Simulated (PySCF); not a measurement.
A series of related compounds: SMILES CCc1c[p-]cc1C, [C₇H₁₀P]-; `CCc1cc[p-]c1C`, [C₇H₁₀P]-; `CCc1c[p-]cc1OC`, [C₇H₁₀OP]-; `CCc1c[p-]cc1[SiH3]`, [C₆H₁₀PSi]-; SMILES c1c(CC)c([SiH3])[p-]c1, [C₆H₁₀PSi]-; `CCc1cc[p-]c1`, [C₆H₈P]-; `C1=C(C(C)C)C(CC)=C[P-]1`, [C₉H₁₄P]-; `CCc1cc[p-]c1OC`, [C₇H₁₀OP]-; `C=Cc1c[p-]cc1CC`, [C₈H₁₀P]-; SMILES c1cc(CC)c(CC)[p-]1, [C₈H₁₂P]-; SMILES CCc1c[p-]cc1CC, [C₈H₁₂P]-.

- NMR shieldings at PBE0/pcSseg-1/GIAO
- structure optimised with GFN2-xTB
- code: PySCF 2.14.0 with density-fitted response routines
- gas phase, rapidly exchanging positions averaged, a single conformation, no relativistic terms

Referencing at the same level of theory: ³¹P (σref 318.38) against H3PO4.

How does the ³¹P shift change along the series?

Results:


```json
{"compound": "CCc1c[p-]cc1C", "change": "H replaced by CH3", "δ (ppm)": "62.6", "HOMO–LUMO gap (eV)": "5.09"}
{"compound": "CCc1cc[p-]c1C", "change": "H replaced by CH3", "δ (ppm)": "87.5", "HOMO–LUMO gap (eV)": "5.17"}
{"compound": "CCc1c[p-]cc1OC", "change": "H replaced by OCH3", "δ (ppm)": "36.2", "HOMO–LUMO gap (eV)": "5.11"}
{"compound": "CCc1c[p-]cc1[SiH3]", "change": "H replaced by SiH3", "δ (ppm)": "97.4", "HOMO–LUMO gap (eV)": "5.49"}
{"compound": "CCc1cc[p-]c1[SiH3]", "change": "H replaced by SiH3", "δ (ppm)": "141.4", "HOMO–LUMO gap (eV)": "5.34"}
{"compound": "CCc1cc[p-]c1", "change": "base", "δ (ppm)": "78.4", "HOMO–LUMO gap (eV)": "5.31"}
{"compound": "CCc1c[p-]cc1C(C)C", "change": "H replaced by iPr", "δ (ppm)": "71.7", "HOMO–LUMO gap (eV)": "5.00"}
{"compound": "CCc1cc[p-]c1OC", "change": "H replaced by OCH3", "δ (ppm)": "11.8", "HOMO–LUMO gap (eV)": "5.53"}
{"compound": "C=Cc1c[p-]cc1CC", "change": "H replaced by vinyl", "δ (ppm)": "89.4", "HOMO–LUMO gap (eV)": "4.49"}
{"compound": "CCc1cc[p-]c1CC", "change": "H replaced by C2H5", "δ (ppm)": "81.0", "HOMO–LUMO gap (eV)": "5.07"}
{"compound": "CCc1c[p-]cc1CC", "change": "H replaced by C2H5", "δ (ppm)": "68.9", "HOMO–LUMO gap (eV)": "5.03"}
```

Run times: 11 timed runs behind this (PBE0/pcSseg-1 NMR shielding; inputs of 15 to 24 atoms) needed 29 s to 2.2 min of wall time each (median 53 s), on one thread of Arm Neoverse V1 or Intel Xeon Platinum 8488C (where recorded). Some hosts were shared, so the times are rough.
